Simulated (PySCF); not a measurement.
Method: PySCF with B3LYP-D3(BJ)/def2-TZVP. All species are isolated molecules in the gas phase. One relaxed conformer stands for a flexible species; it need not be the lowest. B3LYP has the VWN-RPA correlation part, as in Gaussian. 

Reference species (SMILES): `C1C=CN1` (neutral, multiplicity 1).

The HOMO is -5.99 eV and the HOMO–LUMO gap is 6.38 eV.

Changed species: `C#CCN`.

Problem. Give the shifts of the HOMO and HOMO–LUMO gap.

Solution. the HOMO decreases by 0.89 eV, to -6.88 eV; the HOMO–LUMO gap rises by 0.76 eV, to 7.14 eV.
